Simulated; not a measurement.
**Molecular dynamics of CH5ClOZn**

The input (input.yaml):

```yaml
crystal:
  periodic: [false, false, false]
  atoms:
    - { symbol: Zn, position_ang: [-1.029724, -0.545513, -1.209981] }
    - { symbol: H, position_ang: [0.519604, -1.592494, -1.428176] }
    - { symbol: Cl, position_ang: [-2.750225, 0.053474, -2.300594] }
    - { symbol: H, position_ang: [0.634946, -1.144878, -0.554998] }
    - { symbol: O, position_ang: [0.044996, -0.438456, 0.408408] }
    - { symbol: C, position_ang: [0.54219, 0.680659, 1.112527] }
    - { symbol: H, position_ang: [1.163208, 0.346808, 1.972955] }
    - { symbol: H, position_ang: [1.169852, 1.35123, 0.477721] }
    - { symbol: H, position_ang: [-0.294849, 1.289072, 1.522138] }
basis:
  gaussian: { orbitals: def2-SVP }
hamiltonian:
  xc: pbe
  dispersion: d4
md:
  timestep: 0.5
  n_steps: 200
  ensemble: nve
  temperature: 300.0
  initial_velocities: maxwell_boltzmann
  seed: 7869
```

Run as:

```bash
$ dft run input.yaml --threads 2 --pin off --max-ram 3072MiB --backend cpu --events-out ev --progress --plain --runs-dir out
```

It starts at the highest image of a converged band. Of that band: The profile has 2 maxima (images 3, 5) with wells between them (image 4): this band takes more than one step, which may be the mechanism or a detour left from its start path. A vibrational analysis at the climbing image gives one clearly imaginary mode, 849i cm⁻¹: a first-order saddle point.

Output, in part (step lines, the closing report, with atoms numbered from 0):

```
md step     0: t =     0.00 fs  T =   300.0 K  F+E_penalty+E_count = -64078.44962626 eV  E_kin = 0.271446 eV  conserved = -64078.17818026 eV  (27 SCF iters)
md step     1: t =     0.50 fs  T =   290.0 K  F+E_penalty+E_count = -64078.44030142 eV  E_kin = 0.262398 eV  conserved = -64078.17790306 eV  (30 SCF iters)
md step     2: t =     1.00 fs  T =   263.2 K  F+E_penalty+E_count = -64078.41562007 eV  E_kin = 0.238135 eV  conserved = -64078.17748471 eV  (30 SCF iters)
md step     3: t =     1.50 fs  T =   226.2 K  F+E_penalty+E_count = -64078.38173141 eV  E_kin = 0.204675 eV  conserved = -64078.17705610 eV  (31 SCF iters)
md step     4: t =     2.00 fs  T =   186.3 K  F+E_penalty+E_count = -64078.34527188 eV  E_kin = 0.168597 eV  conserved = -64078.17667440 eV  (30 SCF iters)
md step     5: t =     2.50 fs  T =   150.2 K  F+E_penalty+E_count = -64078.31229661 eV  E_kin = 0.135928 eV  conserved = -64078.17636853 eV  (30 SCF iters)
md step     6: t =     3.00 fs  T =   123.3 K  F+E_penalty+E_count = -64078.28769417 eV  E_kin = 0.111531 eV  conserved = -64078.17616351 eV  (30 SCF iters)
md step     7: t =     3.50 fs  T =   109.0 K  F+E_penalty+E_count = -64078.27472956 eV  E_kin = 0.098645 eV  conserved = -64078.17608426 eV  (30 SCF iters)
[... lines left out ...]
Total energy: -64078.47955816 eV, -2354.8406898088 hartree
Atom 0 at    -1.064590    -0.231145    -0.976323 Å, force    -1.934892    -0.412298    -2.149703 eV/Å
Atom 1 at     0.324938    -4.054943    -2.527429 Å, force     0.317014    -1.057064    -1.634191 eV/Å
Atom 2 at    -2.669354    -0.206754    -2.434736 Å, force     0.567101     0.147702     0.601122 eV/Å
Atom 3 at     0.205889    -3.668165    -1.933613 Å, force    -0.321816     1.086654     1.649055 eV/Å
Atom 4 at     0.256656    -0.656053     0.064363 Å, force     0.950246     0.700771     1.189442 eV/Å
Atom 5 at     0.347092     0.491565     0.923651 Å, force    -0.999812    -0.942368     1.653539 eV/Å
Atom 6 at     0.907910     0.238557     1.855727 Å, force     0.309681    -0.058357    -0.262783 eV/Å
Atom 7 at     0.791281     1.376580     0.482625 Å, force     0.579130     0.724350    -0.524075 eV/Å
Atom 8 at    -0.654662     0.826189     1.385869 Å, force     0.533347    -0.189392    -0.522407 eV/Å
Dipole moment:     0.137035     0.322829     0.312332 e Å
```

The steps, from the saved trajectory:

```json
{"time (fs)": "0.0", "T (K)": "300", "potential energy less start (eV)": "0.000", "conserved less start (meV/atom)": "0.00"}
{"time (fs)": "3.0", "T (K)": "123", "potential energy less start (eV)": "0.162", "conserved less start (meV/atom)": "0.22"}
{"time (fs)": "6.0", "T (K)": "190", "potential energy less start (eV)": "0.100", "conserved less start (meV/atom)": "0.07"}
{"time (fs)": "9.0", "T (K)": "146", "potential energy less start (eV)": "0.142", "conserved less start (meV/atom)": "0.25"}
{"time (fs)": "12.0", "T (K)": "273", "potential energy less start (eV)": "0.025", "conserved less start (meV/atom)": "0.07"}
{"time (fs)": "15.0", "T (K)": "218", "potential energy less start (eV)": "0.076", "conserved less start (meV/atom)": "0.18"}
{"time (fs)": "18.0", "T (K)": "260", "potential energy less start (eV)": "0.037", "conserved less start (meV/atom)": "0.11"}
{"time (fs)": "21.0", "T (K)": "264", "potential energy less start (eV)": "0.034", "conserved less start (meV/atom)": "0.18"}
{"time (fs)": "24.0", "T (K)": "360", "potential energy less start (eV)": "-0.053", "conserved less start (meV/atom)": "0.12"}
{"time (fs)": "27.0", "T (K)": "345", "potential energy less start (eV)": "-0.040", "conserved less start (meV/atom)": "0.15"}
{"time (fs)": "30.0", "T (K)": "451", "potential energy less start (eV)": "-0.137", "conserved less start (meV/atom)": "-0.06"}
{"time (fs)": "33.0", "T (K)": "369", "potential energy less start (eV)": "-0.061", "conserved less start (meV/atom)": "0.21"}
{"time (fs)": "36.0", "T (K)": "433", "potential energy less start (eV)": "-0.119", "conserved less start (meV/atom)": "0.14"}
{"time (fs)": "39.0", "T (K)": "427", "potential energy less start (eV)": "-0.114", "conserved less start (meV/atom)": "0.09"}
{"time (fs)": "42.0", "T (K)": "460", "potential energy less start (eV)": "-0.144", "conserved less start (meV/atom)": "0.06"}
{"time (fs)": "45.0", "T (K)": "439", "potential energy less start (eV)": "-0.124", "conserved less start (meV/atom)": "0.22"}
{"time (fs)": "48.0", "T (K)": "470", "potential energy less start (eV)": "-0.153", "conserved less start (meV/atom)": "0.16"}
{"time (fs)": "51.0", "T (K)": "499", "potential energy less start (eV)": "-0.180", "conserved less start (meV/atom)": "0.03"}
{"time (fs)": "54.0", "T (K)": "529", "potential energy less start (eV)": "-0.207", "conserved less start (meV/atom)": "0.03"}
{"time (fs)": "57.0", "T (K)": "574", "potential energy less start (eV)": "-0.247", "conserved less start (meV/atom)": "0.15"}
{"time (fs)": "60.0", "T (K)": "630", "potential energy less start (eV)": "-0.298", "conserved less start (meV/atom)": "0.09"}
{"time (fs)": "63.0", "T (K)": "674", "potential energy less start (eV)": "-0.338", "conserved less start (meV/atom)": "0.01"}
{"time (fs)": "66.0", "T (K)": "622", "potential energy less start (eV)": "-0.290", "conserved less start (meV/atom)": "0.15"}
{"time (fs)": "69.0", "T (K)": "631", "potential energy less start (eV)": "-0.298", "conserved less start (meV/atom)": "0.18"}
{"time (fs)": "72.0", "T (K)": "574", "potential energy less start (eV)": "-0.246", "conserved less start (meV/atom)": "0.18"}
{"time (fs)": "75.0", "T (K)": "602", "potential energy less start (eV)": "-0.274", "conserved less start (meV/atom)": "-0.04"}
{"time (fs)": "78.0", "T (K)": "508", "potential energy less start (eV)": "-0.187", "conserved less start (meV/atom)": "0.08"}
{"time (fs)": "81.0", "T (K)": "498", "potential energy less start (eV)": "-0.178", "conserved less start (meV/atom)": "0.15"}
{"time (fs)": "84.0", "T (K)": "448", "potential energy less start (eV)": "-0.132", "conserved less start (meV/atom)": "0.17"}
{"time (fs)": "87.0", "T (K)": "510", "potential energy less start (eV)": "-0.190", "conserved less start (meV/atom)": "0.00"}
{"time (fs)": "90.0", "T (K)": "456", "potential energy less start (eV)": "-0.140", "conserved less start (meV/atom)": "0.14"}
{"time (fs)": "93.0", "T (K)": "481", "potential energy less start (eV)": "-0.162", "conserved less start (meV/atom)": "0.15"}
{"time (fs)": "96.0", "T (K)": "383", "potential energy less start (eV)": "-0.073", "conserved less start (meV/atom)": "0.22"}
{"time (fs)": "99.0", "T (K)": "409", "potential energy less start (eV)": "-0.099", "conserved less start (meV/atom)": "-0.06"}
```

All steps were run. The conserved energy stayed within 0.3 meV per atom of its start (net change 0.15 meV per atom), so the integration is sound. The kinetic energy rose, since the run started high on the potential surface and went downhill. It ends in pieces (CH3ClOZn + H2), so much of that is their flight and rotation, not heat. A run of 0.1 ps of so small a system gives no equilibrium averages. The orbitals stay closed-shell, which can raise the energy where a bond breaks towards radicals; this wasn't checked here.

Between its relaxed ends the band would form H2–H4 and break Zn1–H2, H4–O5. These pairs go: H2–H4 0.99 → 0.72 Å, Zn1–H2 1.88 → 4.35 Å, H4–O5 1.33 → 3.61 Å. In the last frame they stand as after the step (other bonds may differ from the relaxed reactants and products). Also parted: Zn1–H4 1.89 → 3.79 Å. It ends as CH3ClOZn + H2. Pairs count as bonded within 1.25 times the sum of covalent radii (0.12 Å more for H–H).

Last frame:

```xyz
9
Properties=species:S:1:pos:R:3
Zn -1.065 -0.231 -0.976
H 0.325 -4.055 -2.527
Cl -2.669 -0.207 -2.435
H 0.206 -3.668 -1.934
O 0.257 -0.656 0.064
C 0.347 0.492 0.924
H 0.908 0.239 1.856
H 0.791 1.377 0.483
H -0.655 0.826 1.386
```

The run took 4.3 min on 2 threads of Intel(R) Xeon(R) Platinum 8488C (Sapphire Rapids) (shared host), peak memory 0.16 GiB.
